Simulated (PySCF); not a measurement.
Two species compared at the same levels of theory.

First species: C₅H₉ClF₂O₂S.
Geometry (GFN2-xTB, Å), atoms numbered from 1 in this order:
```
atom  x, y, z in Å
C1     2.796    0.183    0.703
C2     1.520   -0.547    0.301
C3     0.415    0.439   -0.059
F4     0.764    1.119   -1.213
C5    -0.944   -0.226   -0.271
C6    -1.951    0.575   -1.048
F7    -0.829   -1.499   -0.745
S8    -1.609   -0.448    1.445
O9    -1.847    0.845    2.001
O10   -0.827   -1.375    2.191
Cl11  -3.407   -1.308    1.127
H12    3.117    0.851   -0.093
H13    2.634    0.767    1.605
H14    3.589   -0.535    0.893
H15    1.167   -1.177    1.118
H16    1.709   -1.180   -0.568
H17    0.290    1.209    0.714
H18   -1.526    0.904   -1.995
H19   -2.234    1.444   -0.459
H20   -2.832   -0.032   -1.245
```

Second species: C3H16OSi4.
InChI=1S/C3H16OSi4/c1-3(2)4-7-8(5)6/h3,8H,7H2,1-2,5-6H3

Levels: PBE0/pcSseg-1 for dipole moment, HOMO energy, LUMO energy and HOMO–LUMO gap; GFN2-xTB for rotational constant A and rotational constant C. Geometries: GFN2-xTB. Each species is one conformer at its optimised geometry, gas phase, non-relativistic unless stated; the electronic structure was computed with PySCF and density fitting.

Dipoles, sizes and rotational constants follow the conformer. The torsions of the flexible species, by atom-mapped SMILES:
- `[CH3:1][CH2:2][C@@H:3]([F:4])[C@@:5]([CH3:6])([F:7])[S:8](=[O:9])(=[O:10])[Cl:11]`: C1–C2–C3–F4 67°, C2–C3–C5–C6 -161°, C3–C5–S8–O9 66°
- `[CH3:1][CH:2]([CH3:3])[O:4][SiH2:5][SiH:6]([SiH3:7])[SiH3:8]`: C1–C2–O4–Si5 61°, C2–O4–Si5–Si6 172°, O4–Si5–Si6–Si7 44°

(1) Which of the two has the higher LUMO energy, and by how much?

(2) Which of the two has the higher rotational constant A, and by how much?

(3) Which has the higher rotational constant C?

(4) Which has the higher HOMO–LUMO gap?

(5) Which of the two has the higher dipole moment, and by how much?

(6) Which of the two has the higher HOMO energy, and by how much?

Results:

(1) The second: -0.70 eV against -1.77 eV, a difference of 1.07 eV.

(2) The first: 1.428 GHz against 1.211 GHz, a difference of 0.217 GHz.

(3) The first: 0.533 GHz against 0.473 GHz, a difference of 0.060 GHz.

(4) The first: 7.56 eV against 7.21 eV, a difference of 0.35 eV.

(5) The first: 2.13 D against 1.62 D, a difference of 0.51 D.

(6) The second: -7.91 eV against -9.33 eV, a difference of 1.42 eV.

On the first: The dipole matches unit charges of opposite sign 0.44 Å apart (1 e·Å = 4.8032 D). A dipole of 2.13 D is allowed in C1, and pure rotational transitions are dipole-allowed.

On the second: The dipole equals about 5.4 × 10⁻³⁰ C·m (1 D = 3.33564 × 10⁻³⁰ C·m). A dipole of 1.62 D is allowed in C1, and pure rotational transitions are dipole-allowed.

Run times: of two timed runs behind this (PBE0/pcSseg-1 NMR shielding; inputs of 20 to 24 atoms), the shorter took 65 s of wall time and the longer 75 s, on one thread of Arm Neoverse V2 (where recorded). Some hosts were shared, so the times are rough.
